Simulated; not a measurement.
[Mn(C5H4Me)2]+ (C12H14Mn⁺). Charge 1, multiplicity 3. Geometry PBE-D4/def2-SVP; atoms count from 1.

| atom | x (Å) | y (Å) | z (Å) |
| --- | --- | --- | --- |
| Mn1 | 0.000 | 0.002 | 0.003 |
| C2 | 2.139 | -0.510 | 0.220 |
| C3 | 2.788 | -1.373 | 1.251 |
| C4 | 1.610 | -0.941 | -1.045 |
| C5 | 1.104 | 0.205 | -1.755 |
| C6 | 1.294 | 1.358 | -0.911 |
| C7 | 1.915 | 0.906 | 0.308 |
| H8 | 2.662 | -0.969 | 2.274 |
| H9 | 3.881 | -1.411 | 1.046 |
| H10 | 2.415 | -2.415 | 1.220 |
| H11 | 1.590 | -1.979 | -1.404 |
| H12 | 0.665 | 0.201 | -2.761 |
| H13 | 1.027 | 2.395 | -1.154 |
| H14 | 2.170 | 1.536 | 1.171 |
| C15 | -2.139 | 0.508 | -0.221 |
| C16 | -2.789 | 1.363 | -1.259 |
| C17 | -1.912 | -0.908 | -0.301 |
| C18 | -1.293 | -1.353 | 0.921 |
| C19 | -1.106 | -0.194 | 1.759 |
| C20 | -1.613 | 0.947 | 1.041 |
| H21 | -2.429 | 2.409 | -1.223 |
| H22 | -3.884 | 1.386 | -1.067 |
| H23 | -2.646 | 0.962 | -2.281 |
| H24 | -2.164 | -1.544 | -1.161 |
| H25 | -1.023 | -2.387 | 1.171 |
| H26 | -0.668 | -0.183 | 2.766 |
| H27 | -1.596 | 1.987 | 1.394 |

Single mean-field runs in def2-TZVP are fitted with def2-universal-jkfit.

(1) Estimate the Mulliken populations from the PBE0/def2-TZVP orbitals of the program.

(2) Where does the spin sit?

(3) And the Mayer bond orders between heavy atoms (over 0.3)?

Answers

(1) 
```json
{"atom": "Mn1", "charge (e)": "0.28", "spin (α − β)": "2.48", "d electrons": "5.62"}
{"atom": "C2", "charge (e)": "0.18", "spin (α − β)": "-0.04", "d electrons": "–"}
{"atom": "C3", "charge (e)": "-0.45", "spin (α − β)": "0.01", "d electrons": "–"}
{"atom": "C4", "charge (e)": "-0.15", "spin (α − β)": "-0.05", "d electrons": "–"}
{"atom": "C5", "charge (e)": "-0.14", "spin (α − β)": "-0.06", "d electrons": "–"}
{"atom": "C6", "charge (e)": "-0.14", "spin (α − β)": "-0.06", "d electrons": "–"}
{"atom": "C7", "charge (e)": "-0.15", "spin (α − β)": "-0.05", "d electrons": "–"}
{"atom": "H8", "charge (e)": "0.16", "spin (α − β)": "0.00", "d electrons": "–"}
{"atom": "H9", "charge (e)": "0.19", "spin (α − β)": "0.00", "d electrons": "–"}
{"atom": "H10", "charge (e)": "0.16", "spin (α − β)": "0.00", "d electrons": "–"}
{"atom": "H11", "charge (e)": "0.18", "spin (α − β)": "0.00", "d electrons": "–"}
{"atom": "H12", "charge (e)": "0.18", "spin (α − β)": "0.01", "d electrons": "–"}
{"atom": "H13", "charge (e)": "0.18", "spin (α − β)": "0.01", "d electrons": "–"}
{"atom": "H14", "charge (e)": "0.18", "spin (α − β)": "0.00", "d electrons": "–"}
{"atom": "C15", "charge (e)": "0.18", "spin (α − β)": "-0.04", "d electrons": "–"}
{"atom": "C16", "charge (e)": "-0.45", "spin (α − β)": "0.01", "d electrons": "–"}
{"atom": "C17", "charge (e)": "-0.15", "spin (α − β)": "-0.05", "d electrons": "–"}
{"atom": "C18", "charge (e)": "-0.14", "spin (α − β)": "-0.06", "d electrons": "–"}
{"atom": "C19", "charge (e)": "-0.14", "spin (α − β)": "-0.06", "d electrons": "–"}
{"atom": "C20", "charge (e)": "-0.15", "spin (α − β)": "-0.05", "d electrons": "–"}
{"atom": "H21", "charge (e)": "0.16", "spin (α − β)": "0.00", "d electrons": "–"}
{"atom": "H22", "charge (e)": "0.19", "spin (α − β)": "0.00", "d electrons": "–"}
{"atom": "H23", "charge (e)": "0.16", "spin (α − β)": "0.00", "d electrons": "–"}
{"atom": "H24", "charge (e)": "0.18", "spin (α − β)": "0.00", "d electrons": "–"}
{"atom": "H25", "charge (e)": "0.18", "spin (α − β)": "0.01", "d electrons": "–"}
{"atom": "H26", "charge (e)": "0.18", "spin (α − β)": "0.01", "d electrons": "–"}
{"atom": "H27", "charge (e)": "0.18", "spin (α − β)": "0.00", "d electrons": "–"}
```
Mulliken values depend strongly on the basis.

(2) Summed by element: Mn 2.48, C -0.52, H 0.04, of 2 unpaired in all. Largest on single atoms: Mn1 2.48, C6 -0.06, C19 -0.06.

(3) Mn1–C2 0.33 (2.21 Å); Mn1–C4 0.44 (2.14 Å); Mn1–C5 0.47 (2.09 Å); Mn1–C6 0.47 (2.08 Å); Mn1–C7 0.44 (2.14 Å); Mn1–C15 0.33 (2.21 Å); Mn1–C17 0.44 (2.14 Å); Mn1–C18 0.47 (2.09 Å); Mn1–C19 0.47 (2.09 Å); Mn1–C20 0.44 (2.14 Å); C2–C3 0.99 (1.49 Å); C2–C4 1.16 (1.44 Å); C2–C7 1.16 (1.44 Å); C4–C5 1.20 (1.44 Å); C5–C6 1.21 (1.44 Å); C6–C7 1.20 (1.44 Å); C15–C16 0.99 (1.49 Å); C15–C17 1.16 (1.44 Å); C15–C20 1.16 (1.44 Å); C17–C18 1.20 (1.44 Å); C18–C19 1.21 (1.44 Å); C19–C20 1.20 (1.44 Å).
